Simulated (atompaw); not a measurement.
**Cutoff test, arsenic, PAW (atompaw)**

As (Z = 33), PAW, made with atompaw 4.2.0.5 (PBE, scalar-relativistic). Core [Ar], reference 3d10 4s2 4p1.5 (charge +1.5). Waves: 4s (bound): rc 2.35 bohr; 4s channel at 2.65 Ry: rc 2.35 bohr; 4p (bound): rc 2.35 bohr; 4p channel at -0.9 Ry: rc 2.35 bohr; 3d (bound): rc 0.90 bohr; 3d channel at -3.4 Ry: rc 0.90 bohr. Local part: ultrasoft scheme with l = 3 at 0 Ry, radius 2.20 bohr. Core correction: smooth core density matched at 1.55 bohr. Augmentation charge: sinc compensation charge, radius 2.00 bohr; PAW radius 2.35 bohr; waves and projectors: custom polynom vanderbiltortho.

The pseudo-atom Hamiltonian at the reference potential is diagonalised in spherical Bessel functions j_l(qr) that vanish at 20 bohr, with q² up to the cutoff. All-electron valence levels (Ry): 4s -2.0781, 4p -1.3141, 3d -4.1139.

How do the lowest levels (Ry) of each channel move with the cutoff, and are there ghosts?

```json
{"cutoff (Ry)": "8", "s #1": "-2.0779", "p #1": "-1.3121", "d #1": "-0.5846", "d #2": "-0.2195", "f #1": "-0.1610", "f #2": "-0.0644", "Σ f·Δε (mRy)": "35295.4"}
{"cutoff (Ry)": "15", "s #1": "-2.0781", "p #1": "-1.3141", "d #1": "-0.6791", "d #2": "-0.2412", "f #1": "-0.1611", "f #2": "-0.0646", "Σ f·Δε (mRy)": "34347.4"}
{"cutoff (Ry)": "25", "s #1": "-2.0781", "p #1": "-1.3141", "d #1": "-0.8313", "d #2": "-0.2716", "f #1": "-0.1611", "f #2": "-0.0647", "Σ f·Δε (mRy)": "32825.2"}
{"cutoff (Ry)": "35", "s #1": "-2.0781", "p #1": "-1.3141", "d #1": "-1.3227", "d #2": "-0.3427", "f #1": "-0.1611", "f #2": "-0.0647", "Σ f·Δε (mRy)": "27911.7"}
{"cutoff (Ry)": "50", "s #1": "-2.0781", "p #1": "-1.3141", "d #1": "-2.8006", "d #2": "-0.4324", "f #1": "-0.1611", "f #2": "-0.0647", "Σ f·Δε (mRy)": "13131.8"}
{"cutoff (Ry)": "70", "s #1": "-2.0781", "p #1": "-1.3141", "d #1": "-3.7658", "d #2": "-0.4576", "f #1": "-0.1611", "f #2": "-0.0647", "Σ f·Δε (mRy)": "3480.7"}
{"cutoff (Ry)": "100", "s #1": "-2.0781", "p #1": "-1.3141", "d #1": "-4.0875", "d #2": "-0.4636", "f #1": "-0.1611", "f #2": "-0.0647", "Σ f·Δε (mRy)": "262.9"}
{"cutoff (Ry)": "140", "s #1": "-2.0781", "p #1": "-1.3141", "d #1": "-4.1072", "d #2": "-0.4639", "f #1": "-0.1611", "f #2": "-0.0647", "Σ f·Δε (mRy)": "66.0"}
{"cutoff (Ry)": "180", "s #1": "-2.0781", "p #1": "-1.3141", "d #1": "-4.1115", "d #2": "-0.4640", "f #1": "-0.1611", "f #2": "-0.0647", "Σ f·Δε (mRy)": "23.5"}
{"cutoff (Ry)": "260", "s #1": "-2.0781", "p #1": "-1.3141", "d #1": "-4.1135", "d #2": "-0.4640", "f #1": "-0.1611", "f #2": "-0.0647", "Σ f·Δε (mRy)": "3.5"}
{"cutoff (Ry)": "400", "s #1": "-2.0781", "p #1": "-1.3141", "d #1": "-4.1138", "d #2": "-0.4640", "f #1": "-0.1611", "f #2": "-0.0647", "Σ f·Δε (mRy)": "0.0"}
```

Result: no extra level below or beside the all-electron valence levels (s, p, d, f tested); 10 mRy is reached at 200 Ry and 1 mRy at over 300 Ry.

The atompaw run behind this took 4.2 s on one thread (processor not recorded).
